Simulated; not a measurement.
Dispersion coefficients C6 (hartree bohr^6) between ground-configuration atoms and ions, from the Casimir-Polder integral (3/pi) of alpha_A(iw) alpha_B(iw). Calculated with a radial shooting solver on a logarithmic mesh with Libxc functionals: scalar-relativistic Kohn-Sham, LDA (Slater exchange, Perdew-Wang correlation), spin-polarised, spherical densities, finite nucleus; open shells are filled with parallel spins first (spin-orbit coupling, left out, can overturn this in heavy ions); Fermi nuclear charge, rms radius of each element as measured or else 0.836 A^(1/3) + 0.57 fm. Response by self-consistent Sternheimer equations with the Hartree and adiabatic LDA kernel, the relativistic mass of each level held fixed and spin-orbit coupling left out. For heavy and open-shell atoms this level of theory can miss by tens of per cent.

\begin{tabular}{lrrrr}
C6 & Ra2+ & Eu & Hs & Fe+ \\ \hline
Ra2+ & 123.3 &  &  &  \\
Eu & 408.9 & 2613 &  &  \\
Hs & 252.5 & 1085 & 574.5 &  \\
Fe+ & 108.5 & 512.4 & 256.1 & 115.8 \\
\end{tabular}

Static polarisabilities (bohr^3): Ra2+ ([Rn]) 13.76, Eu ([Xe] 4f7 6s2) 168.0, Hs ([Rn] 5f14 6d6 7s2) 45.79, Fe+ ([Ar] 3d6 4s1) 23.45. The combination rule 2 Ca Cb / ((alpha_b/alpha_a) Ca + (alpha_a/alpha_b) Cb) gives 255.7 for Fe+-Hs, against 256.1 from the integral.

Timing: 4 timed runs behind this took 0.55 to 2.1 s of wall time each, on one thread (processor not recorded).
